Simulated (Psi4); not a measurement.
HKO, charge -1, doublet, at a GFN2-xTB geometry (such geometries of metal compounds can be far from the true shape) (a state made from the parent by changing its charge; the spin is typed, not shown lowest) (a gas-phase anion, which may not be bound at this level).

The Psi4 input:
```
memory 2 GB

molecule mol {
-1 2
K    -0.000000   -0.000000   -1.053636
O     0.000000    0.000000    2.116721
H     0.000000    0.000000    3.085324
}

set {
  basis def2-svp
  reference uks
  scf_type pk
  puream true
  d_convergence 1e-8
  dft_radial_points 99
  dft_spherical_points 590
}

energy('wb97m-v')
print_variables()
```

Task: What does this run give for the total energy, <S^2>, nuclear repulsion energy, number of basis functions?

Result: 
```json
{
  "total_energy": "-675.5153 Eh",
  "<S^2>": "0.750",
  "nuclear_repulsion_energy": "32.1708 Eh",
  "number_of_basis_functions": "43"
}
```

A gas-phase anion may not be bound at this level; its values then depend on the basis.

These values belong to the state on which the SCF converged, which isn't shown to be the lowest.
